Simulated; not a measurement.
Start from `[F][Y]([Cl])[Cl]` and change one atom or group to get `[NH2][Y]([F])[Cl]`.

PBE0-D4/def2-TZVP geometries, multiplicity 1. Each molecule was computed in one conformer, which needn't be the lowest.

Elements past krypton have def2 core potentials.

```json
{"property": "HOMO–LUMO gap (ωB97M-V/def2-TZVPP) / eV", "`[F][Y]([Cl])[Cl]`": "10.06"}
{"property": "HOMO energy (ωB97M-V/def2-TZVPP) / eV", "`[F][Y]([Cl])[Cl]`": "-11.33"}
{"property": "LUMO energy (ωB97M-V/def2-TZVPP) / eV", "`[F][Y]([Cl])[Cl]`": "-1.27"}
{"property": "LUMO energy (PBE/def2-TZVPP) / eV", "`[F][Y]([Cl])[Cl]`": "-3.50"}
{"property": "LUMO energy (PBE0/def2-TZVPP) / eV", "`[F][Y]([Cl])[Cl]`": "-2.73"}
{"property": "HOMO–LUMO gap (PBE0/def2-TZVPP) / eV", "`[F][Y]([Cl])[Cl]`": "6.34"}
```

(1) What does the change do to each property? (An estimate is asked.)

Answers

(1) The calculation gave: 
| property | `[NH2][Y]([F])[Cl]` | shift |
| --- | --- | --- |
| HOMO–LUMO gap (ωB97M-V/def2-TZVPP) / eV | 9.09 | -0.97 |
| HOMO energy (ωB97M-V/def2-TZVPP) / eV | -9.80 | 1.53 |
| LUMO energy (ωB97M-V/def2-TZVPP) / eV | -0.71 | 0.56 |
| LUMO energy (PBE/def2-TZVPP) / eV | -2.82 | 0.68 |
| LUMO energy (PBE0/def2-TZVPP) / eV | -2.06 | 0.67 |
| HOMO–LUMO gap (PBE0/def2-TZVPP) / eV | 5.39 | -0.95 |

With PBE0 the HOMO rises by 1.61 eV and the LUMO rises by 0.67 eV, so the gap narrows by about 0.94 eV. PBE moves the HOMO by 1.54 eV and ωB97M-V by 1.53 eV. The zero-point energy changes by 61.5 kJ/mol with +6 modes.

Wall times of runs on species here (4 to 6 atoms): PBE0-D4/def2-TZVPP single point (2 runs), 1.4 to 3.6 s each; B97M-V/def2-TZVPP single point (2 runs), 5 to 13 s each; wB97M-V/def2-TZVPP single point (2 runs), 7 to 17 s each; PBE0-D4/def2-TZVP relaxation (2 runs), 7 to 27 s each; PBE0-D4/def2-TZVP vibrational analysis (2 runs), 16 to 70 s each. They ran on 2 to 4 threads of Arm Neoverse V2 (where recorded). Some hosts were shared with other jobs. The program was a development build.
